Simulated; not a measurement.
`O[Si]1(F)CS1` + H–F → `F[Si]1(F)CS1` + H₂O at 600 K and 1 bar (ligand exchange at the Si–O bond).

Calculated with an electronic-structure code (gas phase, PBE0-D4/def2-TZVP geometries, no zero-point term in ΔE). CCSD(T)/CBS adds triple-zeta CCSD(T) − MP2 to the extrapolated MP2 energy (def2 sets, frozen cores). This one scheme is used for every species. One conformer a species, not always the lowest.

```csv
species,CCSD(T)/CBS energy (Eh),H − E (kJ/mol),S (J/(mol·K))
`O[Si]1(F)CS1`,-901.80160,175.1,404.6
H–F,-100.39570,42.3,194.0
`F[Si]1(F)CS1`,-925.82900,140.0,388.8
H₂O,-76.37941,76.8,212.8
```

H − E and S are ideal-gas, rigid-rotor, harmonic terms from PBE0-D4/def2-TZVP, for one conformer and one mirror image of each species. 1 Eh = 2625.50 kJ/mol, R = 8.31446 J/(mol·K).

Task: By hand: ΔE, ΔH, ΔS and ΔG.

Result: ΔE = (-925.82900) + (-76.37941) − (-901.80160) − (-100.39570) = -0.01111 Eh = -29.2 kJ/mol. Δ(H − E) = 140.0 + 76.8 − 175.1 − 42.3 = -0.6, so ΔH = -29.8 kJ/mol. ΔS = 388.8 + 212.8 − 404.6 − 194.0 = 3.0 J/(mol·K). ΔG = -29.8 − 600 × (3.0)/1000 = -31.6 kJ/mol.

Task: By hand: the equilibrium constant, and the temperature at which ΔG would vanish if ΔH and ΔS stayed fixed.

Result: log₁₀ K = −ΔG/(RT ln 10) = 2.8. ΔH and −TΔS have one sign here, so there is no such temperature.

The number of gas molecules stays the same, so ΔS is small and ΔH decides. A doubt of 5 kJ/mol in ΔE shifts log₁₀ K by 0.4 here. Other conformers and mirror images would add mixing entropy, several J/(mol·K) or more a flexible species. These are equilibria of isolated gas molecules and say nothing of rates. Largest T1 diagnostic: 0.012 (customary marks: 0.02 for closed shells, 0.045 for open ones).

ΔS is within the doubt of such terms, so its sign, and with it that verdict, could turn.

Wall times of runs on species here (2 to 8 atoms): PBE0-D4/def2-TZVP relaxation (4 runs), 0.76 to 43 s each; PBE0-D4/def2-TZVP vibrational analysis (4 runs), 0.8 s to 2.7 min each. They ran on 2 threads of Arm Neoverse V2 or Intel Xeon Platinum 8559C (where recorded). Some hosts were shared, and the program was a development build.
